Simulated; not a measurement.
Species: the einsteinium ion Es4+. Configuration: [Rn] 5f9.

All-electron calculation, scalar-relativistic Kohn-Sham, LDA (Slater exchange, Perdew-Wang correlation), spin-polarised, spherical densities, finite nucleus; open shells are filled with parallel spins first (spin-orbit coupling, left out, can overturn this in heavy ions); Fermi nuclear charge, rms radius 5.85 fm (estimated from 0.836 A^(1/3) + 0.57 fm). Program: a radial shooting solver on a logarithmic mesh with Libxc functionals.

Energy parts (Ry):
total: -67550.3499
kinetic: 82058.6548
electron-nucleus: -173125.1620
Hartree: 24560.9490
exchange-correlation: -1044.7917

Orbitals (lengths in bohr, moments of r in powers of bohr):
| orbital | occ. | eigenvalue (Ry) | <1/r> | <r> |
|---|---|---|---|---|
| 1s down | 1 | -10211.54 | 140.7 | 0.01221 |
| 1s up | 1 | -10211.54 | 140.7 | 0.01221 |
| 2s up | 1 | -1968.174 | 33.23 | 0.05118 |
| 2s down | 1 | -1968.171 | 33.23 | 0.05118 |
| 2p up | 3 | -1591.017 | 26.55 | 0.04874 |
| 2p down | 3 | -1591.014 | 26.55 | 0.04874 |
| 3s up | 1 | -511.0105 | 12.15 | 0.1323 |
| 3s down | 1 | -510.9570 | 12.16 | 0.1323 |
| 3p up | 3 | -408.0606 | 10.31 | 0.1382 |
| 3p down | 3 | -408.0045 | 10.31 | 0.1382 |
| 3d up | 5 | -328.3980 | 9.472 | 0.1262 |
| 3d down | 5 | -328.3521 | 9.473 | 0.1262 |
| 4s up | 1 | -138.1068 | 5.331 | 0.2843 |
| 4s down | 1 | -138.0674 | 5.330 | 0.2843 |
| 4p up | 3 | -104.5655 | 4.591 | 0.3095 |
| 4p down | 3 | -104.5289 | 4.591 | 0.3095 |
| 4d up | 5 | -74.25369 | 4.143 | 0.3199 |
| 4d down | 5 | -74.21324 | 4.143 | 0.3198 |
| 4f up | 7 | -43.38837 | 3.805 | 0.3101 |
| 4f down | 7 | -43.33228 | 3.806 | 0.3100 |
| 5s up | 1 | -34.41488 | 2.466 | 0.5776 |
| 5s down | 1 | -34.24884 | 2.471 | 0.5767 |
| 5p up | 3 | -23.65204 | 2.100 | 0.6541 |
| 5p down | 3 | -23.44905 | 2.105 | 0.6531 |
| 5d up | 5 | -13.29603 | 1.766 | 0.7546 |
| 5d down | 5 | -13.06775 | 1.769 | 0.7537 |
| 6s up | 1 | -7.64660 | 1.071 | 1.242 |
| 6s down | 1 | -7.45627 | 1.063 | 1.250 |
| 6p up | 3 | -4.97586 | 0.8521 | 1.520 |
| 6p down | 3 | -4.83915 | 0.8404 | 1.537 |
| 5f up | 7 | -3.80862 | 1.255 | 1.045 |
| 5f down | 2 | -3.59034 | 1.244 | 1.059 |

The highest occupied level is 5f down at -48.849 eV. Spin moment in Bohr magnetons: 5. Summed over all electrons, <r^2> = 44.95 bohr^2, which gives a Langevin (diamagnetic) susceptibility term of -35.6 x 10^-6 cm^3/mol. The density falls to 0.001 e/bohr^3 at r = 3.18 bohr. The electron density at the nucleus is 1.25e+07 e/bohr^3 (large components only).

The run behind this took 0.42 s of wall time on one thread (processor not recorded).
